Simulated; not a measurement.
C3H8BN (`C=CB(C)N`), charge 0, multiplicity 1.

Task: Give a relaxed structure at PBE0-D4/def2-TZVP. (Best estimate.)

Result: the program gave:
Z-matrix (Å, degrees):
```
C
B 1 1.576
H 1 1.095 2 111.1
H 1 1.093 2 113.3 3 121.2
H 1 1.095 2 110.9 3 -117.7
C 2 1.563 1 122.3 3 58.0
N 2 1.399 1 120.0 3 -122.1
C 6 1.332 2 124.0 1 -0.3
H 6 1.092 2 119.1 1 179.7
H 7 1.006 2 123.1 1 -180.0
H 7 1.005 2 123.2 1 0.1
H 8 1.086 6 122.7 2 -180.0
H 8 1.087 6 121.3 2 0.0
```
Point group Cs.
This is one stationary point; other conformers may exist.

Wall time of a run on this molecule: PBE0-D4/def2-TZVP vibrational analysis, 2.8 min. It ran on 4 threads of Arm Neoverse V1. Shared host; development build.
